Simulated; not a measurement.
Reactions of BFGeH5NO, SMILES `OB(F)[NH][GeH3]`.

Calculated with an electronic-structure code (gas phase, PBE0-D4/def2-TZVP geometries, no zero-point term in ΔE). CCSD(T)/CBS is the MP2 limit (def2-TZVPP, def2-QZVPP) plus CCSD(T) − MP2 in def2-TZVPP, frozen cores. This one scheme is used for every species. DFT in def2-TZVPP. For Ge outer-core shells are correlated without core-valence functions, which leaves a few kJ/mol of doubt a bond. Scalar relativity is left out up to krypton. One conformer a species, not always the lowest.

```csv
reaction,ωB97M-V (kJ/mol),r2SCAN-D4 (kJ/mol)
`OB(F)[NH][GeH3]` + CH₃OH → `COB(O)F` + `[NH2][GeH3]`,-16,-18
`OB(F)[NH][GeH3]` + `N=CBO` → `OB/C=[N]/[GeH3]` + `NB(O)F`,31,25
`OB(F)[NH][GeH3]` + `N[SiH](O)F` → `O[SiH](F)[NH][GeH3]` + `NB(O)F`,6,5
`OB(F)[NH][GeH3]` + `[Cl][GeH3]` → `[Cl][GeH2][GeH3]` + `NB(O)F`,-19,-24
`OB(F)[NH][GeH3]` → `[NH2][GeH2][O]BF`,62,63
`OB(F)[NH][GeH3]` → `NB(O)F` + `[GeH2]`,174,193
`OB(F)[NH][GeH3]` + `C=CN[SiH2]Cl` → `C=C[N]([GeH3])[SiH2]Cl` + `NB(O)F`,6,6
`OB(F)[NH][GeH3]` + `CN[SiH3]` → `C[N]([SiH3])[GeH3]` + `NB(O)F`,7,6
`OB(F)[NH][GeH3]` + `[NH2][AlH2]` → `OB(F)[NH][AlH2]` + `[NH2][GeH3]`,14,13
`OB(F)[NH][GeH3]` + NH₃ → `NB(O)F` + `[NH2][GeH3]`,18,16
```

(1) Give the CCSD(T)/CBS values in the same order. (Estimate.)

Largest T1 diagnostic: 0.014, for `N=CBO`.

## Answers

(1) The program gave: -15, 29, 6, -19, 60, 184, 1, 4, 15, 20 kJ/mol.

Wall-clock times of runs on species here: PBE0-D4/def2-TZVP vibrational analysis (17 runs), 3 s to 9.5 min each. They ran on 2 to 4 threads of various AMD EPYC and Arm Neoverse processors (where recorded), plus one NVIDIA H100 GPU for one of the runs. Some shared hosts and GPUs; development build.
